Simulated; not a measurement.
Results of a calculation; reference values are marked as such.
Po, configuration [Xe] 4f13 5d10 6s2 6p5 (not the ground configuration).

Level of theory: Dirac Kohn-Sham, PBEsol, spin-unpolarised, spherical densities, finite nucleus; open shells fill j = l - 1/2 first; Fermi nuclear charge, rms radius 5.5628 fm (a radial shooting solver on a logarithmic mesh with Libxc functionals).

Energy parts (hartree):
total: -22228.1803
kinetic: 26082.4905
electron-nucleus: -56382.3350
Hartree: 8471.5104
exchange-correlation: -399.8462

Orbitals (lengths in bohr, moments of r in powers of bohr; <r^-3> diverges for s and p1/2; r(90%) holds 90 % of the orbital's charge):
orbital  occ.  eigenvalue (hartree)      <r^2>  <r^-3>  r(90%)
1s1/2       2             -3418.594  0.0003359       -  0.0285
2s1/2       2             -617.1947   0.005023       -   0.102
2p1/2       2             -593.6480   0.003518       -  0.0887
2p3/2       4             -503.4487   0.004696   25460   0.101
3s1/2       2             -150.4897    0.03251       -   0.248
3p1/2       2             -139.7595    0.02946       -   0.240
3p3/2       4             -119.4969    0.03574    6073   0.263
3d3/2       4             -101.8355    0.02716    1069   0.237
3d5/2       6             -97.55626    0.02886   863.1   0.243
4s1/2       2             -35.55970     0.1540       -   0.529
4p1/2       2             -30.85936     0.1554       -   0.536
4p3/2       4             -25.78924     0.1854    1529   0.585
4d3/2       4             -18.12354     0.1900   247.0   0.603
4d5/2       6             -17.17259     0.2001   194.7   0.619
4f5/2       6              -7.21076     0.2093   44.57   0.660
4f7/2       7              -6.98509     0.2149   42.17   0.669
5s1/2       2              -6.66653     0.7164       -    1.14
5p1/2       2              -4.98102     0.8046       -    1.21
5p3/2       4              -3.93494     0.9729   312.1    1.33
5d3/2       4              -1.52234      1.418   36.94    1.65
5d5/2       6              -1.38330      1.514   28.50    1.71
6s1/2       2              -0.68961      4.430       -    2.88
6p1/2       2              -0.31768      6.602       -    3.58
6p3/2       3              -0.21322      8.852   28.96    4.16

The highest occupied level is 6p3/2 at -5.802 eV. The density falls to 0.001 e/bohr^3 at r = 4.66 bohr. Summed over all electrons, <r^2> = 76.97 bohr^2, which gives a Langevin (diamagnetic) susceptibility term of -61 x 10^-6 cm^3/mol. The electron density at the nucleus is 3.212e+06 e/bohr^3.

The run behind this took 0.22 s of wall time on one thread (processor not recorded).
